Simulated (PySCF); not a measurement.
Q: What does the B3LYP/def2-SVP structure of InChI=1S/C7H7/c1-2-4-6-7-5-3-1/h1-7H/q+1 look like in three dimensions? (Charge +1.)

A: 
```xyz
14
C7H7 angstrom
C     -1.3528    0.8761   -0.0728
C     -1.5295   -0.5136   -0.0479
C     -0.5538   -1.5173    0.0121
C      0.8396   -1.3794    0.0627
C      1.6015   -0.2036    0.0648
C      1.1580    1.1245    0.0175
C     -0.1566    1.6051   -0.0434
H     -2.2704    1.4707   -0.1214
H     -2.5670   -0.8610   -0.0799
H     -0.9298   -2.5452    0.0211
H      1.4080   -2.3138    0.1060
H      2.6865   -0.3408    0.1095
H      1.9424    1.8878    0.0299
H     -0.2632    2.6940   -0.0722
```

Any rigid rotation of these coordinates is as good. Atoms count from 1 in this order. All internal angles of the 7-membered ring C1–C2–C3–C4–C5–C6–C7 are 128.6°; it is planar, 0.00 Å rms from its mean plane, widest ring torsion 0°. C1 (aromatic CH carbon) is planar (angles 128.6°, 115.7° and 115.7°, sum 360.0°, 0.00 Å off the plane of its three neighbours). All 7 C–C bonds measure 1.401 Å. The 7 heavy atoms lie in one plane (0.000 Å rms).

Bonds between heavy atoms (Å): C1–C2 1.401, C2–C3 1.401, C3–C4 1.401, C4–C5 1.401, C5–C6 1.401, C6–C7 1.401, C1–C7 1.401.

Method used: B3LYP/def2-SVP geometry optimisation, gas phase in PySCF.

Point group: D7h (every atom within 0.08 Å of its image). No frequency check. Isolated species at its B3LYP/def2-SVP geometry, gas phase.

Timing: the B3LYP/def2-SVP geometry optimisation behind this (14 atoms in its input) took 23 s of wall time on one thread of Arm Neoverse N1, with a peak memory of 0.56 GiB. The host was shared with other jobs, which can slow a run.
